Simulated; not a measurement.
The same ligand exchange along the group B, Al, Ga, In.

Isolated molecules relaxed with PBE0-D4/def2-TZVP; ΔE leaves out vibrations. CCSD(T)/CBS is the MP2 limit (def2-TZVPP, def2-QZVPP) plus CCSD(T) − MP2 in def2-TZVPP, frozen cores. This one scheme is used for every species. Elements past krypton have def2 core potentials. For In outer-core shells are correlated without core-valence functions, which leaves a few kJ/mol of doubt a bond. Each species was taken in one conformer, which may not be the lowest.

(1) Order these by ΔE at CCSD(T)/CBS, lowest first. (Estimate.)
A. `[F][Al]([F])[F]` + CH₃OH → `C[O][Al]([F])[F]` + H–F
B. `FB(F)F` + CH₃OH → `COB(F)F` + H–F
C. `[F][In]([F])[F]` + CH₃OH → `C[O][In]([F])[F]` + H–F

Largest T1 diagnostic: 0.018, for `[F][In]([F])[F]`.

Answers

(1) B (+3.0 kJ/mol), C (+18.6 kJ/mol), A (+44.3 kJ/mol).

Wall-clock times of runs on species here: PBE0-D4/def2-TZVP vibrational analysis (7 runs), 1.2 s to 2.9 min each. They ran on 2 to 4 threads of Intel Xeon 6975P-C (where recorded). Some shared hosts; development build.
